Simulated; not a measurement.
All-electron atom: Fr48+ in [Kr] 4d3 (the NIST ground configuration).

Method: Dirac Kohn-Sham, LDA (Slater exchange, Perdew-Wang correlation), spin-unpolarised, spherical densities, finite nucleus; open shells fill j = l - 1/2 first; Fermi nuclear charge, rms radius 5.6951 fm; computed with a radial shooting solver on a logarithmic mesh with Libxc functionals.

Energy parts (eV):
| part | energy |
|---|---|
| total | -617419.75 |
| kinetic | 743164.31 |
| electron-nucleus | -1478474.98 |
| Hartree | 126641.20 |
| exchange-correlation | -8750.28 |

Orbitals (lengths in bohr, moments of r in powers of bohr; <r^-3> diverges for s and p1/2; r(max) is where P^2 peaks):
orbital  occ.  eigenvalue (eV)    r(max)  <r^-3>       <r^4>      <r^2>
1s1/2       2        -103436.3  0.008962       -   2.633e-07  0.0003062
2s1/2       2        -20876.80   0.05280       -  0.00003660   0.004545
2p1/2       2        -20204.00   0.03816       -  0.00002122   0.003163
2p3/2       4        -17296.16   0.04646   28890  0.00003678   0.004331
3s1/2       2        -6888.194    0.1480       -    0.001246    0.02878
3p1/2       2        -6587.002    0.1373       -    0.001060    0.02591
3p3/2       4        -5909.184    0.1535    7214    0.001557    0.03172
3d3/2       4        -5427.084    0.1183    1276   0.0009827    0.02383
3d5/2       6        -5284.571    0.1227    1014    0.001099    0.02537
4s1/2       2        -3163.560    0.3157       -     0.01867     0.1158
4p1/2       2        -3030.340    0.3101       -     0.01821     0.1133
4p3/2       4        -2810.974    0.3363    2411     0.02427     0.1314
4d3/2       3        -2602.335    0.3187   421.6     0.02207     0.1229
4d5/2       0        -2556.490    0.3258   331.1     0.02380     0.1278
5s1/2       0        -1805.386    0.5662       -      0.1528     0.3377
5p1/2       0        -1741.193    0.5675       -      0.1565     0.3404
5p3/2       0        -1645.661    0.6036    1070      0.1955     0.3811

The highest occupied level is 4d3/2 at -2602.3 eV. The electron density at the nucleus is 4.072e+06 e/bohr^3. The density falls to 0.001 e/bohr^3 at r = 0.90 bohr. Summed over all electrons, <r^2> = 1.869 bohr^2, which gives a Langevin (diamagnetic) susceptibility term of -1.48 x 10^-6 cm^3/mol. For comparison, the ionisation energy in NIST's Atomic Spectra Database is 2631 eV (theoretical). In exact Kohn-Sham theory the highest level is minus the ionisation energy, but local and semilocal functionals leave it too shallow, through self-interaction and a potential that decays too fast; potentials with the right tail come closer.

Beside tabulated values, note that spin-unpolarised runs miss the spin-polarisation part of the exchange energy of open shells.

The run behind this needed 0.14 s (wall time) on one thread (processor not recorded).
